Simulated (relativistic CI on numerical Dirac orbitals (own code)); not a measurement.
# Radial parameters of Ra71+

These numbers are calculated, not measured: Dirac-Coulomb-Breit CI, orbitals from a KLI potential per configuration, a model potential for QED, unscaled Slater integrals (own radial code, finite nucleus).

Slater integrals F^k, G^k are unscaled and averaged over j, outside the closed core [Ne]; ζ comes from projecting the Hamiltonian with its Breit term on Σ l·s of the shell.

- 3s2.3p5: ζ(3p) = 4.3882e+06 cm⁻¹; <r>(3p) = 0.1474, <r^2>(3p) = 0.0253 (bohr units).
- 3s2.3p4.3d: F^2(3p,3p) = 654200, ζ(3p) = 4.3865e+06, F^2(3p,3d) = 663990, G^1(3p,3d) = 691320, G^3(3p,3d) = 465450, ζ(3d) = 568830 cm⁻¹; <r>(3p) = 0.1475, <r^2>(3p) = 0.02532, <r>(3d) = 0.1323, <r^2>(3d) = 0.02019 (bohr units).
- 3s.3p5.3d: G^1(3s,3p) = 842720, ζ(3p) = 4.3867e+06, G^2(3s,3d) = 548560, F^2(3p,3d) = 663800, G^1(3p,3d) = 691210, G^3(3p,3d) = 465340, ζ(3d) = 570860 cm⁻¹; <r>(3s) = 0.1478, <r^2>(3s) = 0.02506, <r>(3p) = 0.1475, <r^2>(3p) = 0.02533, <r>(3d) = 0.1323, <r^2>(3d) = 0.02021 (bohr units).

Averages of the first 10 configurations, taken without configuration mixing, which lowers the lowest level and can move excited configurations by several eV; other configurations of the list can lie among them:

| Configuration | Parity | States | Average energy above the lowest level (eV) |
| --- | --- | --- | --- |
| 3s2.3p5 | odd | 6 | 280.8 |
| 3s2.3p4.3d | even | 150 | 970.4 |
| 3s.3p6 | even | 2 | 1110.0 |
| 3s.3p5.3d | odd | 120 | 1786.9 |
| 3s.3p4.3d2 | even | 1350 | 2474.8 |
| 3p6.3d | even | 10 | 2632.5 |
| 3s2.3p3.3d.4p | even | 1200 | 5191.7 |
| 3s2.3p4.4s | even | 30 | 4181.6 |
| 3s.3p4.3d.4s | even | 600 | 5676.6 |
| 3p6.4s | even | 2 | 5851.7 |

The calculation behind this took 1.4 s on one thread of Arm Neoverse V1. The host was shared, so the time is rough.
